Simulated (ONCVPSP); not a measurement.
## How hard is this Zn ONCV potential?

Zn, optimised norm-conserving Vanderbilt (ONCV), made with ONCVPSP 4.0.1 (PBE, fully relativistic). Core [Ne], reference 3s2 3p6 3d10 4s2. Waves: 3s+4s: rc 1.05 bohr, ncon 3, nbas 6, qcut 15.1 1/bohr, 3 projectors, debl 1 Ha; 3p: rc 1.00 bohr, ncon 3, nbas 8, qcut 13.6 1/bohr, 3 projectors, debl 2.1 Ha; 3d: rc 1.00 bohr, ncon 4, nbas 8, qcut 12.7 1/bohr, local. Local part: the d channel. Core correction: none.

Open shells are filled in proportion to 2j + 1.

In the p channel the program set the typed energies aside and used -3.027, 0.250, 2.350 Ha (j = l + 1/2; the other j can differ).

Task: For each optimised wave give the share of its norm inside rc, the residual kinetic energy above qcut (Ha) and the cutoffs (Ha) for errors of 10, 1, 0.1 and 0.01 mHa per electron.

Result:

```tsv
wave	norm inside rc	residual KE	10 mHa	1 mHa	0.1 mHa	0.01 mHa
3s	0.915	9.8e-08	47.6	60.6	71.3	79.0
4s	0.029	2.0e-09	31.8	51.6	67.2	79.4
s projector 3	0.027	1.6e-09	32.6	52.6	68.3	80.9
3p j=3/2	0.847	2.8e-08	40.2	51.3	61.0	69.3
p projector 2 j=3/2	0.037	1.6e-08	29.0	41.0	51.5	60.5
p projector 3 j=3/2	0.040	5.5e-08	31.7	43.3	53.2	61.4
3p j=1/2	0.856	2.0e-08	41.5	52.9	62.9	71.6
p projector 2 j=1/2	0.036	1.2e-08	29.9	42.3	53.2	62.5
p projector 3 j=1/2	0.041	4.2e-08	32.7	44.7	55.2	63.6
3d j=5/2	0.672	7.9e-04	67.6	79.7	216.9	289.9
3d j=3/2	0.678	8.1e-04	67.7	80.0	217.7	291.4
```

The occupied waves need 80 Ha and 218 Ha for 1 and 0.1 mHa.

Run time: the ONCVPSP run behind this took 9.1 s of wall time on one thread (processor not recorded).
